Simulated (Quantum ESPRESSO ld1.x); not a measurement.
Results of a calculation; reference values are marked as such.
Question: These are the eigenvalues of the occupied orbitals of an atom or ion with whole-number occupations (eV). Code: ld1.x of Quantum ESPRESSO 7.5. Model: scalar-relativistic Kohn-Sham, LDA (Slater exchange, Perdew-Zunger correlation), spin-polarised, spherical densities, point nucleus.

| orbital | eigenvalue |
|---|---|
| 1s up | -121489 |
| 1s down | -121488 |
| 2s up | -27038.4 |
| 2s down | -27012.9 |
| 2p up | -23374.3 |
| 2p down | -23352.1 |
| 3s up | -10288.9 |
| 3s down | -10257.7 |
| 3p up | -9246.00 |
| 3p down | -9215.77 |
| 3d up | -8467.71 |

Which element is it, and in what charge state? The configuration may be excited. Open shells, if any, are filled with parallel spins first.

Answer: Z = 92, uranium, charge +70: U70+ in [Ar] 3d4. The list shows which subshells hold electrons but not how many an open one holds; the 1s level, -4464.6 hartree, gives Z - s = 94.5 by -(Z - s)^2/2, which with screening and relativity narrows Z to a few neighbours, and the depths of the outer levels then fix element, charge and occupations together.

The run behind this took 0.64 s of wall time on one thread (processor not recorded).
